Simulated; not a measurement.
Program: an electronic-structure code.

Input file:

```yaml
crystal:
  lattice:
    - [0.0, 5.43, 5.43]
    - [5.43, 0.0, 5.43]
    - [5.43, 5.43, 0.0]
  atoms:
    - { symbol: Si, position: [0.00252409, 0.00238602, -0.00202646] }
    - { symbol: Si, position: [0.12467958, 0.12499906, 0.12542997] }
    - { symbol: Si, position: [-0.00078569, -0.00012865, 0.50126481] }
    - { symbol: Si, position: [0.12527034, 0.12539904, 0.62561488] }
    - { symbol: Si, position: [0.00245083, 0.49724338, -0.00204662] }
    - { symbol: Si, position: [0.11801218, 0.62729265, 0.12747254] }
    - { symbol: Si, position: [0.00257156, 0.49757254, 0.50242519] }
    - { symbol: Si, position: [0.12517403, 0.62395596, 0.6255943] }
    - { symbol: Si, position: [0.49686945, 0.0025302, -0.00196966] }
    - { symbol: Si, position: [0.6277243, 0.11660375, 0.12783939] }
    - { symbol: Si, position: [0.49739345, 0.00247022, 0.50245471] }
    - { symbol: Si, position: [0.62324379, 0.12555486, 0.62567418] }
    - { symbol: Si, position: [0.50183264, 0.50017403, -0.00272316] }
    - { symbol: Si, position: [0.62751566, 0.62769374, 0.12773467] }
    - { symbol: Si, position: [0.49729651, 0.49772725, 0.50246148] }
    - { symbol: Si, position: [0.62855893, 0.62849718, 0.61441324] }
    - { symbol: B, position: [0.75559786, 0.75084847, 0.24109605] }
magnetization:
  spin_polarized: true
basis:
  ecutwfc: 420.0
kpoints:
  mp_grid: { grid: [2, 2, 2] }
hamiltonian:
  xc: pbe
  dispersion: d3bj
  pseudopotentials: { kind: paw, paw: { folder: soft_1 } }
scf:
  occupations: { method: gaussian, width: 0.02 }
  lower_state_search: "off"
  max_iter: 60
neb:
  images: 3
  f_tol: 0.05
  max_iterations: 8
  order_check: false
  spring: -5.0
  optimiser: fire
  final_atoms:
    - { symbol: Si, position: [-0.00045935, 0.00103578, -0.00032124] }
    - { symbol: Si, position: [0.12256146, 0.12744763, 0.12247393] }
    - { symbol: Si, position: [0.00937386, -0.00312634, 0.49687726] }
    - { symbol: Si, position: [0.12259023, 0.12752661, 0.62743261] }
    - { symbol: Si, position: [-0.00048261, 0.49968211, -0.00035372] }
    - { symbol: Si, position: [0.12450377, 0.62517956, 0.1250262] }
    - { symbol: Si, position: [-0.00042985, 0.49976361, 0.50087237] }
    - { symbol: Si, position: [0.12257562, 0.62245849, 0.62740124] }
    - { symbol: Si, position: [0.49717809, -0.00280192, 0.00840979] }
    - { symbol: Si, position: [0.62725497, 0.12765295, 0.12257228] }
    - { symbol: Si, position: [0.49734015, -0.00259532, 0.49737844] }
    - { symbol: Si, position: [0.62611869, 0.12459567, 0.62495719] }
    - { symbol: Si, position: [0.50031948, 0.49989879, -0.00015715] }
    - { symbol: Si, position: [0.62723368, 0.62251742, 0.12254722] }
    - { symbol: Si, position: [0.49726874, 0.50810418, 0.49729245] }
    - { symbol: Si, position: [0.62728146, 0.62257826, 0.62758473] }
    - { symbol: B, position: [0.37869232, 0.87366371, 0.37478928] }
```

Launched with:

```bash
$ dft run input.yaml --threads 2 --pin off --max-ram 5120MiB --backend cpu --events-out ev --progress --plain --runs-dir out
```

Problem. What happens when this is run?

Solution. The input was rejected before any iteration.

```
Error: invalid value for `neb.spring`: must be finite and > 0; got -5 eV/Å²
```

Timing: the PBE-D3(BJ) path search behind this (17 atoms in its input) lasted 0.02 s of wall time on 2 threads of Arm Neoverse V2. The host was shared, so the time is rough. The program was a development build.
